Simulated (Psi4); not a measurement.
HF2OS, charge +1, singlet, geometry from GFN2-xTB. Base run: MP2/6-31G run with Psi4.

Psi4 was given this input:
```
memory 2 GB

molecule mol {
1 1
O     1.292238   -0.536346    0.124384
S    -0.122331   -0.085726    0.462428
F    -0.980179   -0.706323   -0.735271
F    -0.164806    1.398706   -0.129337
H     1.924263   -0.569057   -0.612460
}

set {
  basis 6-31g
  reference rhf
}

energy('mp2')
print_variables()
```

The base run was repeated with changes; each row names its change, and settings that it needs were set with it.

```json
[
 {"change": "base", "ΔE vs base (eV)": "0.00", "SCF-reference <S^2>": "0.000", "SCF cycles": "12", "outcome": "converged"},
 {"change": "charge = 3; multiplicity = 1", "ΔE vs base (eV)": "51.29", "SCF-reference <S^2>": "0.000", "SCF cycles": "19", "outcome": "converged"},
 {"change": "reference = unrestricted", "ΔE vs base (eV)": "0.00", "SCF-reference <S^2>": "0.000", "SCF cycles": "12", "outcome": "converged"},
 {"change": "charge = 0; multiplicity = 2", "ΔE vs base (eV)": "-5.78", "SCF-reference <S^2>": "0.766", "SCF cycles": "15", "outcome": "converged"},
 {"change": "charge = 2; multiplicity = 2", "ΔE vs base (eV)": "-", "SCF-reference <S^2>": "-", "SCF cycles": "-", "outcome": "not converged"},
 {"change": "charge = 1; multiplicity = 3", "ΔE vs base (eV)": "6.95", "SCF-reference <S^2>": "2.043", "SCF cycles": "23", "outcome": "converged"},
 {"change": "charge = 2; multiplicity = 4", "ΔE vs base (eV)": "28.24", "SCF-reference <S^2>": "3.809", "SCF cycles": "21", "outcome": "converged"},
 {"change": "charge = 1; multiplicity = 5", "ΔE vs base (eV)": "14.66", "SCF-reference <S^2>": "6.029", "SCF cycles": "22", "outcome": "converged"}
]
```

Open shells are given as the SCF converged; they aren't shown to be the lowest states, and a large step between rows can be another state.

All states are at the same geometry, so the differences are vertical. Another spin state of an ion may lie lower. Anions depend strongly on diffuse functions, and one that lies above the neutral species isn't bound at this level. A row whose <S^2> is well above S(S+1) is a mixture of spin states.
